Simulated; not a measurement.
All-electron atom: Ac42+ in [Kr] 4d10 4f1. All-electron calculation, Dirac Kohn-Sham, PBE, spin-unpolarised, spherical densities, point nucleus; open shells fill j = l - 1/2 first. Program: a radial shooting solver on a logarithmic mesh with Libxc functionals.

Unscreened Slater integrals over Kohn-Sham orbitals (eV). Large and small components are both included. Empty in this configuration: 4f7/2.

integral          value
F0(4f5/2,4f5/2)  78.845
F2(4f5/2,4f5/2)  42.223
F4(4f5/2,4f5/2)  27.681
F0(4f5/2,4d5/2)  74.310
F2(4f5/2,4d5/2)  36.792
F4(4f5/2,4d5/2)  23.812
G1(4f5/2,4d5/2)  36.572
G3(4f5/2,4d5/2)  25.498
G5(4f5/2,4d5/2)  18.817
F0(4f5/2,4d3/2)  75.274
F2(4f5/2,4d3/2)  37.483
G1(4f5/2,4d3/2)  38.348
G3(4f5/2,4d3/2)  26.534
F0(4f5/2,4p3/2)  73.864
F2(4f5/2,4p3/2)  36.809
G2(4f5/2,4p3/2)  28.021
G4(4f5/2,4p3/2)  20.799
F0(4f5/2,4f7/2)  78.423
F2(4f5/2,4f7/2)  42.064
F4(4f5/2,4f7/2)  27.593
G2(4f5/2,4f7/2)  41.630
G4(4f5/2,4f7/2)  27.321
G6(4f5/2,4f7/2)  20.041
F0(4d5/2,4d5/2)  71.779
F2(4d5/2,4d5/2)  36.519
F4(4d5/2,4d5/2)  24.849
F0(4d5/2,4d3/2)  72.601
F2(4d5/2,4d3/2)  36.838
G2(4d5/2,4d3/2)  36.562
G4(4d5/2,4d3/2)  24.889
F0(4d5/2,4p3/2)  71.341
F2(4d5/2,4p3/2)  36.417
G1(4d5/2,4p3/2)  44.917
G3(4d5/2,4p3/2)  28.850
F0(4d5/2,4f7/2)  73.966
F2(4d5/2,4f7/2)  36.817
F4(4d5/2,4f7/2)  23.893
G1(4d5/2,4f7/2)  36.976
G3(4d5/2,4f7/2)  25.772
G5(4d5/2,4f7/2)  19.018
F0(4d3/2,4d3/2)  73.466
F2(4d3/2,4d3/2)  37.234
F0(4d3/2,4p3/2)  72.133
F2(4d3/2,4p3/2)  36.654
G1(4d3/2,4p3/2)  44.528
G3(4d3/2,4p3/2)  28.704
F0(4d3/2,4f7/2)  74.915
F2(4d3/2,4f7/2)  37.490
G3(4d3/2,4f7/2)  26.517
G5(4d3/2,4f7/2)  19.502
F0(4p3/2,4p3/2)  71.125
F2(4p3/2,4p3/2)  36.891
F0(4p3/2,4f7/2)  73.535
F2(4p3/2,4f7/2)  36.852
G2(4p3/2,4f7/2)  28.314
G4(4p3/2,4f7/2)  21.001
F0(4f7/2,4f7/2)  78.011
F2(4f7/2,4f7/2)  41.919
F4(4f7/2,4f7/2)  27.516
F6(4f7/2,4f7/2)  20.187

The run behind this took 0.15 s (wall time) on one thread (processor not recorded).
